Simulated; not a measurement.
Someone proposes this structure and relaxes it. GeH3(tBu) (intended: SMILES C[C](C)(C)[GeH3]), positions of Ge1 and C3 exchanged.

```xyz
17

Ge    -0.2452    -0.7590     1.3641
C     -0.0607    -0.1351    -0.0149
C      0.7568     1.6850     0.1876
C      0.8630    -1.0101    -0.8552
C     -1.4139    -0.0042    -0.7054
H      2.0112     1.6485     1.0098
H      1.1207     2.2832    -1.1394
H     -0.1795     2.6473     0.8584
H     -0.7037    -1.7446     1.2826
H      0.7150    -0.8691     1.8662
H     -0.8871    -0.1346     1.9862
H      1.8412    -1.0997    -0.3838
H      0.9989    -0.5816    -1.8475
H      0.4468    -2.0108    -0.9697
H     -1.3026     0.4682    -1.6814
H     -2.0921     0.6006    -0.1058
H     -1.8688    -0.9842    -0.8518
```
Charge 0, spin multiplicity 1.

Question: Where does a relaxation with PBE0/def2-TZVP, restricted take it?

Answer: After 10 energy evaluations the energy has fallen by 464.3 kcal/mol and it is the intended molecule with like atoms exchanged. Against the start: Newly counted as bonds: C2–C3 (2.01 → 1.53 Å), C3–H6 (1.50 → 1.09 Å), C3–H7 (1.50 → 1.10 Å), C3–H8 (1.50 → 1.09 Å). The end point (C3v): minimum.

Final geometry:
```xyz
17

Ge    -0.2407    -0.7671     1.6604
C      0.0178     0.0569    -0.1233
C      0.6400     1.4383     0.0545
C      0.9446    -0.8297    -0.9492
C     -1.3370     0.1803    -0.8134
H      1.6143     1.3857     0.5484
H      0.7920     1.9118    -0.9233
H     -0.0005     2.1007     0.6436
H     -0.8731    -2.1661     1.5178
H      1.1126    -0.9106     2.3854
H     -1.1713     0.1075     2.5246
H      1.9270    -0.9393    -0.4814
H      1.1005    -0.3901    -1.9422
H      0.5280    -1.8302    -1.0954
H     -1.2152     0.6357    -1.8040
H     -2.0275     0.8104    -0.2457
H     -1.8115    -0.7944    -0.9568
```

The multiplicity was held at 1; other spin states were not compared, and one may lie lower. Bonds are judged by distance (1.2 times the sum of covalent radii, 1.32 for bridging hydrogen, 1.5 where pieces are held stiffly; atoms across a flat four-ring of two O, N, S or halogen bridges, and doubly bridged s-block atoms, are not joined).
